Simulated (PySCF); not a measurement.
A PySCF script (with the pyscf-properties extension) for the NMR shieldings of `C=CCC[O+](C)[BH2-]Br`, C₅H₁₂BBrO, on a GFN2-xTB geometry:

```python
import basis_set_exchange as bse
import numpy as np
from pyscf import gto, dft
from pyscf.prop import nmr

atoms = """
C     3.149285   -0.449335    0.250554
C     1.938042   -0.573738   -0.255488
C     1.203012    0.531415   -0.952385
C    -0.105149    0.867957   -0.234435
O    -0.998762   -0.252323   -0.155400
C    -1.612572   -0.552994   -1.404243
B    -2.057149   -0.150634    1.057752
Br   -3.183312    1.428658    0.683430
H     3.645027   -1.263495    0.749540
H     3.698883    0.475249    0.182072
H     1.400176   -1.508901   -0.171375
H     1.009520    0.249541   -1.990723
H     1.812803    1.436075   -0.964052
H     0.120592    1.145117    0.797266
H    -0.611257    1.711299   -0.721248
H    -0.851129   -0.815215   -2.138528
H    -2.269240   -1.407274   -1.250376
H    -2.203860    0.294430   -1.766485
H    -1.405057   -0.000962    2.035756
H    -2.685001   -1.154191    1.016243
"""
names = dict.fromkeys(["C", "O", "B", "Br", "H"], "pcSseg-1")
basis = {el: gto.basis.parse(bse.get_basis(n, elements=[el], fmt="nwchem")) for el, n in names.items()}
mol = gto.M(atom=atoms, basis=basis, charge=0, verbose=0)
mf = dft.RKS(mol, xc="PBE0")
mf.grids.level = 2
mf.grids.alignment = dft.numint.BLKSIZE   # the property module wants whole blocks of grid points
mf.conv_tol = 1e-9
mf.kernel()

calc = nmr.RKS(mf)   # GIAO
C = mf.mo_coeff
Co = C[:, mf.mo_occ > 0]
resp = mf.gen_response(singlet=True, hermi=2)
def vind(x):   # induced exchange potential for any number of trial vectors
    d = np.einsum("pi,xij,qj->xpq", C, 2 * x.reshape(-1, C.shape[1], Co.shape[1]), Co, optimize=True)
    return np.einsum("xpq,pi,qj->xij", resp(d - d.transpose(0, 2, 1)), C, Co, optimize=True).ravel()
mo1, _ = nmr.rhf.solve_mo1(calc, with_cphf=vind)
sigma = calc.kernel(mo1)
for i, s in enumerate(sigma):   # ppm
    print("%2d %-2s %9.2f" % (i, mol.atom_pure_symbol(i), np.trace(s) / 3))
```

**Question.** Give the expected output.

**Answer.** 
```
 0 C      62.02
 1 C      44.69
 2 C     150.69
 3 C     105.33
 4 O     302.25
 5 C     127.04
 6 B      92.12
 7 Br   2764.24
 8 H      26.18
 9 H      26.14
10 H      25.35
11 H      28.94
12 H      29.73
13 H      27.58
14 H      27.28
15 H      28.00
16 H      27.92
17 H      27.46
18 H      27.65
19 H      27.62
```

These numbers come from an equivalent density-fitted implementation of the same equations, which agrees with the script to about 0.01 ppm for H and up to a few tenths of a ppm for heavy atoms, so last digits may differ.

Relativistic effects, spin–orbit coupling among them, are left out; they matter for Br and for the light atoms bonded to it.

Size and cost of the density-fitted run: 220 basis functions, 100 s wall time on 1 thread of an Arm Neoverse N1, shared host; peak memory 1.1 GiB.
